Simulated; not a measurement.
The numbers below are computed, except where a source is named.
Question: The table gives one normalised radial function P(r) = r R(r) (large component) of Rf0.25+ in 1s1.75 2s2 2p6 3s2 3p6 3d10 4s2 4p6 4d10 4f14 5s2 5p6 5d10 5f14 6s2 6p6 6d2 7s2 (r in bohr). Level of theory: Dirac Kohn-Sham, BLYP, spin-unpolarised, spherical densities, point nucleus; open shells fill j = l - 1/2 first (a radial shooting solver on a logarithmic mesh with Libxc functionals).

| r | P |
|---|---|
| 0.002772 | 0.0000 |
| 0.003787 | 0.0000 |
| 0.005215 | 0.0000 |
| 0.007124 | 0.0001 |
| 0.009811 | 0.0003 |
| 0.01351 | 0.0008 |
| 0.01846 | 0.0025 |
| 0.02542 | 0.0074 |
| 0.03473 | 0.0203 |
| 0.04782 | 0.0529 |
| 0.06586 | 0.1248 |
| 0.08998 | 0.2533 |
| 0.1239 | 0.4389 |
| 0.1693 | 0.5912 |
| 0.2331 | 0.5427 |
| 0.321 | 0.1393 |
| 0.4386 | -0.4960 |
| 0.604 | -1.0167 |
| 0.8251 | -1.1001 |
| 1.136 | -0.8308 |
| 1.552 | -0.4833 |
| 2.138 | -0.2164 |
| 2.944 | -0.0742 |
| 4.022 | -0.0190 |
| 5.539 | -0.0030 |
| 7.567 | -0.0003 |
| 10.42 | 0.0000 |

Which n and l does it have? It may be an empty orbital.

Answer: n = 5, l = 3: the number of nodes gives n - l - 1 = 1, the rise at small r points to l (this Dirac orbital starts as r^gamma with gamma = sqrt((l + 1)^2 - (Z/c)^2) = 3.93; the j = 7/2 orbital of l + 1 starts with the same power, but with a smaller coefficient, and then steepens), and the extent must fit the shell. The curve is that of 5f7/2; the two j differ most near the nucleus, where j = l - 1/2 has the larger amplitude, and in heavy atoms j = l - 1/2 is also the more compact. 5f7/2: eigenvalue -18.268 eV, 1 radial node at r = 0.346 bohr, <r> = 0.950 bohr, 90 % of the charge inside 1.50 bohr.

The calculation behind this took 0.26 s (wall time) on one thread (processor not recorded).
